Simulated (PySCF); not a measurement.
Correlation energy of Ga⁺ (gallium, charge +1)

[Ar] 3d10 4s2, closed-shell 1S. Computed with PySCF 2.14 in ANO-RCC-VTZP, with scalar relativity by spin-free X2C-1e. Frozen: [Ar] 3d10; 2 electrons correlated.

With two correlated electrons CCSD is exact within the correlated space (frozen core and kept virtual orbitals).

| level | correlation energy (mhartree) |
| --- | --- |
| CCSD | -36.51 |

Diagnostics: T1 = 0.0065, D1 = 0.0091, largest double amplitude 0.099.

**Question.** Is a single reference adequate?

**Answer.** Mostly. T1 lies below 0.03, but a double amplitude of this size points to a near-degeneracy that CCSD handles and MP2 describes poorly.
